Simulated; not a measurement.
Results of a calculation; reference values are marked as such.
Isoelectronic series with 46 electrons, all held in the configuration [Kr] 4d10, which need not be the ground one along the series. Code: a radial shooting solver on a logarithmic mesh with Libxc functionals. Model: scalar-relativistic Kohn-Sham, LDA (Slater exchange, Perdew-Wang correlation), spin-polarised, spherical densities, point nucleus. Total energies (hartree) and mean radii <r> (bohr):

ion    E (hartree)      4d      4p      4s
Ta27+  -15263.7271  0.4594  0.4510  0.4334
W28+   -15766.9635  0.4489  0.4415  0.4242
Re29+  -16279.8527  0.4389  0.4323  0.4153
Os30+  -16802.4958  0.4293  0.4235  0.4068
Ir31+  -17334.9979  0.4201  0.4151  0.3985
Pt32+  -17877.4680  0.4114  0.4069  0.3906
Au33+  -18430.0199  0.4030  0.3991  0.3829
Hg34+  -18992.7715  0.3949  0.3915  0.3754
Tl35+  -19565.8458  0.3872  0.3842  0.3682
Pb36+  -20149.3707  0.3797  0.3772  0.3612
Bi37+  -20743.4797  0.3726  0.3704  0.3544
Po38+  -21348.3117  0.3657  0.3638  0.3479
At39+  -21964.0120  0.3590  0.3574  0.3415
Rn40+  -22590.7320  0.3526  0.3513  0.3353
Fr41+  -23228.6300  0.3464  0.3453  0.3293
Ra42+  -23877.8715  0.3404  0.3395  0.3234
Ac43+  -24538.6298  0.3347  0.3339  0.3177
Th44+  -25211.0864  0.3291  0.3285  0.3122
Pa45+  -25895.4316  0.3237  0.3232  0.3068
U46+   -26591.8652  0.3184  0.3181  0.3015

Timing: 20 timed runs behind this took 0.29 to 0.55 s of wall time each (median 0.3 s), on one thread (processor not recorded).
